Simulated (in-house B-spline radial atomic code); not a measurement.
Successive ionisation energies of meitnerium; each step leads to the configuration of the next row (after the last: [Ar] 3d3/2(4) 3d5/2(2)). Dirac energy differences include first-order Breit, QED and recoil terms. NIST's values go from ground level to ground level; the uncertainty of those that are theory runs from under 0.1 % in few-electron ions to several per cent in heavy many-electron ones. Computed with a radial B-spline atomic code at the basis-set limit: Dirac-Hartree-Fock, jj configuration that fills j = l - 1/2 first, finite nuclei.

A number in brackets counts the electrons of a j subshell.

```tsv
ion	configuration	ionisation energy (eV)	tabulated value (eV)	tabulated kind	computed minus tabulated (eV)	highest orbital	largest mean radius (bohr)
Mt78+	[Ar] 3d10 4s2 4p1/2(1)	7147.8	7150	tabulated theory	-2	4p1/2	0.21956
Mt79+	[Ar] 3d10 4s2	7435.9	7430	tabulated theory	6	4s1/2	0.21896
Mt80+	[Ar] 3d10 4s1	7546.6	7550	tabulated theory	-3	4s1/2	0.21823
Mt81+	[Ar] 3d10	?	?	tabulated theory	?	?	?
Mt82+	[Ar] 3d3/2(4) 3d5/2(5)	?	?	tabulated theory	?	?	?
Mt83+	[Ar] 3d3/2(4) 3d5/2(4)	11880.5	11870	tabulated theory	11	3d5/2	0.12174
Mt84+	[Ar] 3d3/2(4) 3d5/2(3)	12094.3	12100	tabulated theory	-6	3d5/2	0.1213
```

**Question.** Fill in the row of Mt81+.

**Answer.** ionisation energy (eV): 11457.7; tabulated value (eV): 11460; computed minus tabulated (eV): -2; highest orbital: 3d5/2; largest mean radius (bohr): 0.12264.

**Question.** Fill in the row of Mt82+.

**Answer.** ionisation energy (eV): 11668.3; tabulated value (eV): 11660; computed minus tabulated (eV): 8; highest orbital: 3d5/2; largest mean radius (bohr): 0.12219.

**Question.** Where is the largest jump?

**Answer.** From Mt80+ to Mt81+, by a factor of 1.52 (7546.6 to 11458 eV); the highest orbital goes from 4s1/2 to 3d5/2.

Timing: 8 timed runs behind this needed 0.24 to 0.5 s of wall time each (median 0.4 s), on one thread (processor not recorded).
